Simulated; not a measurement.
`CB1N=C=CS1`. Total charge 0; spin multiplicity 1.

```xyz
10

C    -0.197    0.228    1.780
B    -0.137    0.011    0.238
N    -1.291   -0.315   -0.613
C    -0.599   -0.345   -1.633
C     0.547   -0.239   -2.262
S     1.436    0.138   -0.755
H    -0.582   -0.666    2.279
H    -0.879    1.047    2.026
H     0.783    0.461    2.202
H     0.919   -0.322   -3.262
```

(1) What are the harmonic wavenumbers in cm⁻¹ at PBE0-D4/def2-TZVP (finite differences of forces, unscaled)? (Best estimate.)

(2) Is this a minimum?

(3) Give the ideal-gas thermochemistry at 298.15 K and 1 bar (rigid rotor, harmonic oscillator; point group Cs, symmetry number 1).

Results:

(1) The calculation gave: 79, 194, 251, 370, 423, 432, 522, 559, 605, 721, 835, 864, 967, 1027, 1199, 1286, 1340, 1446, 1454, 1957, 3046, 3116, 3132, 3360.

(2) Yes, all 24 modes are real.

(3) Zero-point energy 174.6 kJ/mol; H(298) − E = 194.1 kJ/mol; entropy 332.4 J/(mol·K), of which translation 165.9, rotation 111.5, vibration 55.0; G(298) − E = 94.9 kJ/mol. Modes under 100 cm⁻¹ are hindered rotations or soft bends, so the harmonic entropy is rough.

Wall-clock times of runs on this molecule (10 atoms): PBE0-D4/def2-TZVP relaxation, 44 s; PBE0-D4/def2-TZVP vibrational analysis, 3.3 min. They ran on 4 threads (processor not recorded). The program was a development build.
